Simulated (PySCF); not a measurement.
**Structure elucidation problem**

Molecular formula: C7H8F2. Simulated spectra:

1H NMR (400 MHz, computed): δ 6.26 (m, 1H), 6.03 (m, 1H), 5.43 (m, 1H), 3.19 (m, 1H), 2.50 (m, 1H), 1.41 (m, 3H).

13C{1H} NMR (computed): δ 166.8 (C), 144.2 (CH), 126.9 (CH), 108.1 (CH), 96.7 (C), 38.5 (CH2), 27.4 (CH3).

Non-relativistic, equivalent nuclei averaged, in vacuum, one computed conformer. NMR shieldings at PBE0/pcSseg-1/GIAO; GFN2-xTB geometry; PySCF.

Referencing at the same level of theory: TMS for 1H (σref 31.72) and 13C (σref 186.93).

Which of these isomers gave the spectra?
A. C=C[C@@H](F)C1=CC[C@H]1F
B. C=CCC1=CC(F)(F)C1
C. FC(F)[C@@]12C=CC[C@@H]1C2
D. C[C@]1(F)C=CC(F)=CC1
E. C=CC/C=C\C(F)=C\F

## Answers

D. 

Rings plus π bonds: 3 (1 ring in the answer). 7 carbon signals for 7 carbons: no two carbons are equivalent. Carbon types of the structure: 2 × C, 3 × CH, 1 × CH2, 1 × CH3, which accounts for all hydrogens. δC 166.8: fully substituted alkene carbon. δC 144.2, 126.9, 108.1: alkene CH; an sp2 carbon of a C=C bond. δC 96.7: allylic fully substituted sp3 carbon bonded to F; pulled downfield by the heteroatom. δC 38.5: allylic sp3 CH2; a saturated carbon with 2 carbon neighbours and no heteroatom attached. δH 3.19, 2.50: hydrogen on an allylic sp3 CH2; allylic position.

The others: C=CC/C=C\C(F)=C\F would give 7 signals for carbon-bound and other non-exchanging H, not 6; C=C[C@@H](F)C1=CC[C@H]1F would give 8 signals for carbon-bound and other non-exchanging H, not 6; FC(F)[C@@]12C=CC[C@@H]1C2 would give 8 signals for carbon-bound and other non-exchanging H, not 6; C=CCC1=CC(F)(F)C1 has carbons computed at 164.4, 143.1, 137.1, 125.5, 121.8, 49.2, 41.8, with a different DEPT pattern.

Splittings by 19F in the carbon and heteronuclear signals aren't shown, as no couplings were computed. Shifts are as computed. Against solution values, carbons near 30 ppm lie about +3 ppm off and those near 130 ppm about +5 ppm. Of 1309 compounds with measured shifts, 239 miss one by over three times the rms of a fit or turn the order of signals round; such compounds aren't used in these exercises. Multiplicities follow the n + 1 count of equivalent neighbours, as no J values were calculated; m marks all less simple cases, F and P coupling included.

Run times: 5 timed runs behind this (PBE0/pcSseg-1 NMR shielding; inputs of 17 atoms) took 35 to 74 s of wall time each (median 56 s), on one thread of various Arm Neoverse and Intel Xeon processors. The hosts were shared with other jobs, which can slow a run.
